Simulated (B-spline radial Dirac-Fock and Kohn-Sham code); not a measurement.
# Lr⁶⁰⁺: scattering cross sections and density moments

System: the Lr⁶⁰⁺ ion in the configuration 1s2 2s2 2p6 3s2 3p6 3d10 4s2 4p6 4d7.

Model: Dirac-Fock densities. Program: a radial B-spline solver.

| Property | Result |
| --- | --- |
| Sum of ⟨r⟩ | 6.526 bohr |
| Sum of ⟨r²⟩ | 1.519 bohr² |
| Sum of ⟨1/r⟩ | 851.63 per bohr |
| Langevin diamagnetic susceptibility | -1.20 × 10⁻⁶ cm³/mol |
| Lamb shielding (α²/3)Σ⟨1/r⟩ | 15120 ppm |

Coherent scattering is the Thomson cross section weighted by f₀², without anomalous dispersion; incoherent scattering is Klein-Nishina weighted by S. The Lamb formula is the non-relativistic shielding expression. Electron correlation is left out. A dash stands where the photon energy is too low for the impulse approximation behind that column.

| hν (keV) | coherent (b) | incoherent (b) | incoherent per electron (b) |
| --- | --- | --- | --- |
| 1 | 1228 | – | – |
| 8.0478 | 1108 | – | – |
| 10 | 1050 | – | – |
| 17.4793 | 806.7 | – | – |
| 30 | 500.4 | 7.273 | 0.169 |
| 50 | 277.8 | 10.65 | 0.248 |
| 100 | 101.7 | 13.77 | 0.320 |
| 200 | 32.97 | 14.20 | 0.330 |

Values without a named source are computed, but for edge energies of neutral atoms, which are taken from tables.
